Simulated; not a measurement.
Results of a calculation; reference values are marked as such.
Q: Coherent X-ray form factor from a spherical all-electron density. Code: a radial shooting solver on a logarithmic mesh with Libxc functionals. Model: scalar-relativistic Kohn-Sham, PBE, spin-unpolarised, spherical densities, finite nucleus; Fermi nuclear charge, rms radius of each element as measured or else 0.836 A^(1/3) + 0.57 fm.

| sin(theta)/lambda (1/angstrom) | f0 (electrons) |
|---|---|
| 0.05 | 95.772 |
| 0.1 | 92.556 |
| 0.15 | 88.233 |
| 0.2 | 83.462 |
| 0.25 | 78.635 |
| 0.3 | 73.997 |
| 0.4 | 65.773 |
| 0.5 | 59.039 |
| 0.6 | 53.488 |
| 0.8 | 44.786 |
| 1 | 38.265 |
| 1.25 | 32.022 |
| 1.5 | 26.998 |
| 2 | 19.534 |

The species is in the configuration that NIST lists as its ground one. Which atom or ion scatters so?

A: The californium ion Cf+, [Rn] 5f10 7s1. Extrapolating in s^2 from the first two rows gives f0(0) = 96.8, near the electron count 97; among species with that count, the fall with angle is slower the higher Z, and the table is that of Z = 98; from so few rows the species is fixed only to a neighbour or two.

Timing: the calculation behind this took 0.24 s of wall time on one thread (processor not recorded).
